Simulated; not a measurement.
Consider the cleavage of the B–Si bond: `B[SiH](S)[SiH2]C` + `[AsH3]` → `B[AsH2]` + `C[SiH2][SiH2]S`.

Isolated molecules relaxed with PBE0-D4/def2-TZVP; ΔE leaves out vibrations. CBS: MP2 limit from def2 TZ/QZ plus the TZ coupled-cluster correction, frozen cores. DFT in def2-TZVPP. B3LYP here is the variant with VWN-RPA as its local correlation; programs differ in this. For As outer-core shells are correlated without core-valence functions, which leaves a few kJ/mol of doubt a bond. Scalar relativity is left out up to krypton. One conformer a species, not always the lowest.

| level | ΔE (kJ/mol) | difference from CCSD(T)/CBS |
| --- | --- | --- |
| r2SCAN-D4 | -36.5 | 4.1 |
| B3LYP-D4 | -34.4 | 6.2 |
| ωB97X-V | -37.3 | 3.3 |
| ωB97M-V | -37.7 | 2.9 |
| B2PLYP | -41.4 | -0.8 |
| PBE | -35.2 | 5.4 |
| PBE0 | -38.0 | 2.6 |
| HF/def2-TZVPP | -44.2 | -3.6 |
| MP2/def2-TZVPP | -45.3 | -4.7 |
| SCS-MP2/def2-TZVPP | -43.3 | -2.7 |
| CCSD/def2-TZVPP | -39.8 | 0.8 |
| CCSD(T)/def2-TZVPP | -39.4 | 1.2 |
| HF/def2-QZVPP | -44.1 | -3.5 |
| SCS-MP2/def2-QZVPP | -43.8 | -3.2 |
| HF/CBS(def2) | -44.1 | -3.5 |
| CCSD/CBS(def2) | -41.0 | -0.4 |
| CCSD(T)/CBS | -40.6 | 0 |

Largest T1 diagnostic among the species: 0.014.

The D4 term adds +4.6 kJ/mol with B3LYP and +2.9 kJ/mol with PBE0; it sums over pairs of atoms, weighted by their polarisabilities, and B3LYP, whose exchange is more repulsive, gets the larger term.

CCSD(T)/CBS has its own doubt, a few kJ/mol and more with outer-core shells, so smaller differences from it don't rank the levels.

Wall times of runs on species here (4 to 14 atoms): PBE0-D4/def2-TZVPP single point (4 runs), 0.35 to 5.5 s each on 2 to 4 threads; B97M-V/def2-TZVPP single point (3 runs), 1 to 11 s each on 2 to 4 threads; MP2/def2-QZVPP single point (3 runs), 8 to 44 s each on 2 to 4 threads; CCSD(T)/def2-QZVPP single point, 2.5 min on 2 threads. They ran on Arm Neoverse V1 or Arm Neoverse V2 (where recorded). Some hosts were shared, and the program was a development build.
